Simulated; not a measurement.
Values are calculated unless marked as measured or tabulated.
All-electron atom: Bh IV in [Rn] 5f14 6d4.

Code: a radial shooting solver on a logarithmic mesh with Libxc functionals. Model: scalar-relativistic Kohn-Sham, B86b exchange with PBE correlation, spin-polarised, spherical densities, finite nucleus; open shells are filled with parallel spins first (spin-orbit coupling, left out, can overturn this in heavy ions); Fermi nuclear charge, rms radius 5.97 fm (estimated from 0.836 A^(1/3) + 0.57 fm).

Energy parts (hartree):
total: -41480.2217
kinetic: 52904.5772
electron-nucleus: -108650.6404
Hartree: 14892.5593
exchange-correlation: -626.7178

Orbitals (lengths in bohr, moments of r in powers of bohr; r(max) is where P^2 peaks):
\begin{tabular}{lrrrrrr}
orbital & occ. & eigenvalue (hartree) & <r^2> & <r^4> & r(max) & <1/r> \\ \hline
1s up & 1 & -6243.890 & 0.0001649 & 8.306e-08 & 0.005939 & 166.8 \\
1s down & 1 & -6243.890 & 0.0001649 & 8.306e-08 & 0.005939 & 166.8 \\
2s up & 1 & -1243.886 & 0.002412 & 0.00001044 & 0.03747 & 39.42 \\
2s down & 1 & -1243.882 & 0.002412 & 0.00001044 & 0.03747 & 39.42 \\
2p up & 3 & -964.3261 & 0.002397 & 0.00001160 & 0.03389 & 29.47 \\
2p down & 3 & -964.3224 & 0.002397 & 0.00001160 & 0.03389 & 29.47 \\
3s up & 1 & -329.6151 & 0.01559 & 0.0003688 & 0.1077 & 14.21 \\
3s down & 1 & -329.6140 & 0.01559 & 0.0003688 & 0.1077 & 14.21 \\
3p up & 3 & -254.4612 & 0.01808 & 0.0005118 & 0.1147 & 11.50 \\
3p down & 3 & -254.4600 & 0.01808 & 0.0005118 & 0.1147 & 11.50 \\
3d up & 5 & -204.2250 & 0.01533 & 0.0004075 & 0.09467 & 10.43 \\
3d down & 5 & -204.2224 & 0.01533 & 0.0004075 & 0.09467 & 10.43 \\
4s up & 1 & -92.22018 & 0.06994 & 0.006967 & 0.2386 & 6.229 \\
4s down & 1 & -92.21705 & 0.06994 & 0.006967 & 0.2386 & 6.229 \\
4p up & 3 & -67.84640 & 0.08628 & 0.01076 & 0.2632 & 5.192 \\
4p down & 3 & -67.84364 & 0.08628 & 0.01076 & 0.2632 & 5.192 \\
4d up & 5 & -48.70364 & 0.09305 & 0.01311 & 0.2657 & 4.662 \\
4d down & 5 & -48.70028 & 0.09305 & 0.01311 & 0.2657 & 4.662 \\
4f up & 7 & -30.25254 & 0.08546 & 0.01239 & 0.2251 & 4.313 \\
4f down & 7 & -30.24938 & 0.08545 & 0.01239 & 0.2251 & 4.313 \\
5s up & 1 & -23.39746 & 0.2757 & 0.1056 & 0.4790 & 2.926 \\
5s down & 1 & -23.38958 & 0.2757 & 0.1056 & 0.4790 & 2.926 \\
5p up & 3 & -15.41185 & 0.3640 & 0.1871 & 0.5430 & 2.433 \\
5p down & 3 & -15.40526 & 0.3640 & 0.1871 & 0.5431 & 2.433 \\
5d up & 5 & -8.61556 & 0.4776 & 0.3379 & 0.6001 & 2.063 \\
5d down & 5 & -8.60927 & 0.4770 & 0.3365 & 0.6002 & 2.064 \\
5f up & 7 & -2.39305 & 0.8161 & 1.203 & 0.6858 & 1.573 \\
5f down & 7 & -2.37456 & 0.8004 & 1.142 & 0.6853 & 1.582 \\
6s up & 1 & -4.65191 & 1.239 & 2.177 & 0.9761 & 1.278 \\
6s down & 1 & -4.61295 & 1.223 & 2.115 & 0.9732 & 1.288 \\
6p up & 3 & -2.68477 & 1.966 & 5.646 & 1.191 & 0.9810 \\
6p down & 3 & -2.60760 & 1.928 & 5.440 & 1.182 & 0.9937 \\
6d up & 4 & -1.17661 & 4.070 & 26.08 & 1.604 & 0.6674 \\
6d down & 0 & -1.06837 & 4.103 & 26.96 & 1.586 & 0.6699 \\
\end{tabular}

The highest occupied level is 6d up at -32.017 eV. Spin moment in Bohr magnetons: 4. For comparison, the ionisation energy in NIST's Atomic Spectra Database is 37.3 eV (semi-empirical). In exact Kohn-Sham theory the highest level is minus the ionisation energy, but local and semilocal functionals leave it too shallow, through self-interaction and a potential that decays too fast; potentials with the right tail come closer.

Cost: the run behind this took 0.34 s on one thread (processor not recorded).
